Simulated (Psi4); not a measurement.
The Psi4 input:
```
memory 2 GB

molecule mol {
0 2
S    -0.004261    0.013358    1.148053
C     0.019290    1.290200   -0.067535
C    -0.017288   -1.194830   -0.085886
C     0.015705    0.730941   -1.268439
C    -0.004656   -0.668486   -1.339947
H     0.033109    2.310608    0.249309
H    -0.033643   -2.228570    0.199628
H    -0.009603   -1.242711   -2.246940
}

set {
  basis 6-311+g(2d,p)
  reference uhf
  freeze_core true
}

energy('mp2')
print_variables()
```

Problem. What does this run give for the number of basis functions, nuclear repulsion energy, SCF-reference <S^2>, MP2 correlation energy, total energy?

Solution. 
The number of basis functions is 161 and the nuclear repulsion energy is 193.3420 Eh. The SCF-reference <S^2> is 1.094, the MP2 correlation energy is -0.6676 Eh and the total energy is -551.3760 Eh.

These values belong to the state on which the SCF converged, which isn't shown to be the lowest. Its <S^2> is well above that of a pure doublet: the UHF reference is strongly spin-contaminated, which makes the MP2 energy built on it less reliable.
